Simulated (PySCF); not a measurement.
**Identify the compound**

The spectra below were simulated for a compound C3H3Br.

¹H NMR (400 MHz, computed): δ 6.02 (t, J = 8.1 Hz, 1H), 5.45 (d, J = 8.1 Hz, 2H).

¹³C{¹H} NMR (computed): δ 224.1 (C), 94.6 (CH), 88.1 (CH2).

Gas phase, no relativistic terms, one averaged value for each set of equivalent atoms, one computed conformer. Geometry from PBE0-D3(BJ)/def2-SVP; J couplings at B3LYP/pcJ-1 (pcSseg-1 on Br); NMR shieldings at PBE0/pcSseg-1/GIAO; PySCF 2.14.0 with density-fitted response routines.

Chemical shifts δ = σref − σ; TMS for ¹H (σ = 31.27 ppm), ¹³C (σ = 184.41 ppm), all at this level.

Q: Deduce the structure.

A: 
1. The formula gives 2 degrees of unsaturation (no ring in the answer).
2. 3 carbon signals for 3 carbons: no two carbons are equivalent.
3. Carbon types of the structure: 1 × C, 1 × CH, 1 × CH2, which accounts for all hydrogens.
4. δC 224.1: central carbon of an allene; the central sp carbon of an allene is among the most deshielded carbons of hydrocarbons.
5. δC 94.6, 88.1: terminal carbon of a cumulated C=C=C unit.
6. δH 6.02, 5.45: hydrogen on a terminal carbon of a cumulated C=C=C unit; a vinylic proton, deshielded by the sp2 carbon and the C=C anisotropy.

These data were computed for `InChI=1S/C3H3Br/c1-2-3-4/h3H,1H2`.

Spin–orbit coupling is missing: it shields a carbon bonded to bromine, so the measured shift of such a carbon is lower than the computed one. Splittings below 1 Hz are ignored in the labels, and close J values are merged. Shifts are as computed. Against solution values, carbons near 30 ppm lie about +2 ppm off and those near 130 ppm about +5 ppm; carbons on Br a further +13 ppm. Of 1211 compounds with measured shifts, 218 miss one by over three times the rms of a fit or turn the order of signals round; such compounds aren't used in these exercises.

Run times: of two timed runs behind this (inputs of 7 atoms), the shorter took 6 s of wall time and the longer 17 s, on one thread (processor not recorded). For example: PBE0/pcSseg-1 NMR shielding, 6 s.
